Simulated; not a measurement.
Valence configurations of No (all share [Rn]). All-electron calculation, non-relativistic Kohn-Sham, BLYP, spin-polarised, spherical densities, point nucleus; open shells are filled with parallel spins first (spin-orbit coupling, left out, can overturn this in heavy ions); relativity is left out, which matters for an element this heavy. Program: a radial shooting solver on a logarithmic mesh with Libxc functionals. Order these by energy: 5f13.5 7s2 7p0.5; 5f14 7s2; 5f13.5 6d0.5 7s2; 5f13 7s1.5 7p1.5; 5f12.5 6d0.5 7s2 7p1; 5f13 6d1 7s2; 5f14 7p2; 5f13.5 6d2 7p0.5; 5f14 6d2; 5f13 7s2 7p1.

Answer. From the lowest, in eV above it: 5f14 7s2 0.000; 5f14 6d2 2.982; 5f14 7p2 4.119; 5f13.5 6d0.5 7s2 7.258; 5f13.5 7s2 7p0.5 8.127; 5f13.5 6d2 7p0.5 9.629; 5f13 6d1 7s2 15.513; 5f13 7s2 7p1 18.227; 5f13 7s1.5 7p1.5 19.364; 5f12.5 6d0.5 7s2 7p1 28.109. NIST lists [Rn] 5f14 7s2 as the ground configuration; this level of theory agrees among the configurations tried. The energies are those of spherical high-spin densities, not of single terms. Relativity is left out, which favours d and f over s occupation in heavy atoms.

Timing: 10 timed runs behind this took 0.36 to 0.51 s of wall time each (median 0.39 s), on one thread (processor not recorded).
